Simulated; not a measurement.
Correlation energies from several functionals, in hartree. Species: Yb2+ [Xe] 4f14; Ga2+ [Ar] 3d10 4s1; Li+ [He]; Te+ [Kr] 4d10 5s2 5p3; Zr4+ [Kr]. Method: non-relativistic Kohn-Sham, exchange-only PBE, spin-polarised, spherical densities, point nucleus; computed with a radial shooting solver on a logarithmic mesh with Libxc functionals. Every spin shell is full or empty, so the densities are truly spherical. Functionals are evaluated on that one density, not self-consistently.

functional     Yb2+     Ga2+        Li+      Te+     Zr4+
PW92        -7.0449  -2.6608   -0.13402  -4.8942  -3.4733
PZ          -7.0482  -2.6560   -0.13340  -4.8910  -3.4716
Wigner      -3.6927  -1.5306   -0.10132  -2.6600  -1.9382
PBE         -4.0925  -1.4016  -0.043994  -2.7323  -1.8537
PBEsol      -4.5920  -1.6046  -0.055835  -3.0920  -2.1161
AM05        -6.6200  -2.4541   -0.11670  -4.5641  -3.2169
OP (B88)    -3.6178  -1.3718  -0.060356  -2.5010  -1.7757
SCAN        -4.1485  -1.4119  -0.040187  -2.7291  -1.8424

Time and hardware: 5 timed runs behind this took 0.05 to 0.25 s of wall time each (median 0.16 s), on one thread (processor not recorded).
